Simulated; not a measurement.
Reactions of `N[Si](O)(O)S`.

Program: an electronic-structure code. Geometries: PBE0-D4/def2-TZVP. ΔE: electronic, gas phase. CBS: MP2 limit from def2 TZ/QZ plus the TZ coupled-cluster correction, frozen cores. This one scheme is used for every species, atoms too. For atomizations the MP2-based limit and the directly extrapolated one differ by several kJ/mol either way, and by 10 to 25 for some Ge, Se and Sn compounds, so smaller differences from it don't rank the levels. DFT in def2-TZVPP. Open shells (•) are unrestricted, without spin–orbit coupling. Spin–orbit coupling would lower the free atoms: a little for O, S, Si. Elements past krypton have def2 core potentials. For I, Se, Te outer-core shells are correlated without core-valence functions, so the limit isn't a true one: a few kJ/mol of doubt a bond, and 10 to 20 or more in all where bonds break to atoms. Scalar relativity is left out up to krypton. Each species was taken in one conformer, which may not be the lowest.

| reaction | B2PLYP (eV) | PBE-D4 (eV) |
| --- | --- | --- |
| `N[Si](O)(O)S` + `NC(O)(O)F` → `O[Si](O)(O)S` + `NC(N)(O)F` | -0.35 | -0.30 |
| `N[Si](O)(O)S` + H₂Se → `N[Si](O)(S)[SeH]` + H₂O | 0.57 | 0.37 |
| `N[Si](O)(O)S` → 5 H• + N• + 2 O• + S• + Si• | 38.19 | 39.27 |
| `N[Si](O)(O)S` → `[SH]`• + `N[Si](O)O`• | 4.11 | 4.17 |
| `N[Si](O)(O)S` + CH₄ → `C[Si](O)(O)S` + NH₃ | 0.74 | 0.65 |
| `N[Si](O)(O)S` + H₂Te → `O[Si](O)(S)[TeH]` + NH₃ | 0.19 | 0.02 |
| `N[Si](O)(O)S` + acetylene → `C#C[Si](N)(O)S` + H₂O | 0.80 | 0.67 |
| `N[Si](O)(O)S` + HI → `N[Si](O)(O)I` + H₂S | -0.23 | -0.24 |
| `N[Si](O)(O)S` + HCl → `N[Si](O)(S)Cl` + H₂O | 0.13 | 0.02 |
| `N[Si](O)(O)S` + ethylene → `C=C[Si](O)(O)S` + NH₃ | 0.69 | 0.58 |

Give the CCSD(T)/CBS values in the same order. (Estimate.)

The program gave: -0.36, 0.46, 38.94, 4.34, 0.71, 0.11, 0.75, -0.27, 0.08, 0.66 eV.

Largest T1 diagnostic: 0.014, for `N[Si](O)O`•.

Wall-clock times of runs on species here (2 to 12 atoms): PBE-D4/def2-TZVPP single point (23 runs), 0.2 to 3.8 s each on 2 to 4 threads, plus one NVIDIA H100 GPU for one of the runs; PBE0-D4/def2-TZVP vibrational analysis (22 runs), 0.8 s to 3.8 min each on 2 to 4 threads. They ran on various AMD EPYC, Arm Neoverse and Intel Xeon processors (where recorded). Some hosts and some GPUs were shared, so the times are rough. The program was a development build.
